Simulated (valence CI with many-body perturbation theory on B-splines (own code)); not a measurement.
The numbers below are computed, except where a source is named.
# Zr⁹⁺: what the settings do

Level of theory: configuration interaction combined with many-body perturbation theory (CI+MBPT): three valence electrons over a frozen Dirac-Fock core [Ar] 3d10, radial functions for each j: 6 s, 6 p, 5 d, 3 f, 1 g, with the one-electron correlation potential Σ1, the two-electron term Σ2, the three-electron term Σ3, Breit, model QED; selected CI, second order for the rest, scaled by the run's own slope (own B-spline code, finite nucleus).

No measured levels were compared; by estimate levels hold to about 250 cm⁻¹ or 0.2 % of their energy and the worst to 1 %, as in measured heavy ions of charge 2 to 7; those with d or f electrons hold less well.

The reference run has the lowest level 4s2.4p 2P°_1/2 and an ionisation energy of 172.569 eV. Its largest variational space holds 3346 state functions.

Names give the largest LS component (configuration and term), which can be under half, so a name can repeat, a term be missing and a line seem to break the LS rules; names also repeat where a configuration has a term twice. Letters in brackets count levels of one name in rising energy.

Changed runs:
A. averaging of valence orbitals over low configurations on → off
B. scale of Σ2 1 → 0
C. Breit term on → off; QED terms on → off; hole-hole ladder in Σ2 on → off
D. logarithmic knot step 0.27 → 0.8 (bad on purpose)

Excitation energies of the reference run in cm⁻¹, and shifts in cm⁻¹:

```csv
Level,Reference,A,B,C,D
4s2.4p 2P°_3/2,19880,+0.4,-96,+302,-75
4s.4p2 4P_1/2,166660,+7.3,-2567,+297,-638
4s.4p2 4P_3/2,175750,+7.9,-2703,+462,-679
4s.4p2 4P_5/2,185206,+7.9,-2626,+594,-707
4s.4p2 2D_3/2,220114,+5.7,-799,+573,-664
4s.4p2 2D_5/2,223970,+6.2,-1002,+693,-692
4s.4p2 2S_1/2,253861,-4.7,+2795,+503,-671
4s.4p2 2P_1/2,274285,-4.1,+3759,+762,-736
4s.4p2 2P_3/2,279983,-3.2,+5208,+773,-742
4s2.4d 2D_3/2,356671,+42,+3315,+685,-138
4s2.4d 2D_5/2,359484,+43,+3281,+792,-121
4p3 4S°_3/2 [a],419248,+5.3,+882,+802,-1280
Ionisation energy (eV),172.569,+0.0011,+0.216,+0.087,+0.008
```

Cost: 5 timed runs behind this needed 25 to 41 s of wall time each (median 41 s), on one thread of Arm Neoverse N1. The hosts were shared, so the times are rough.
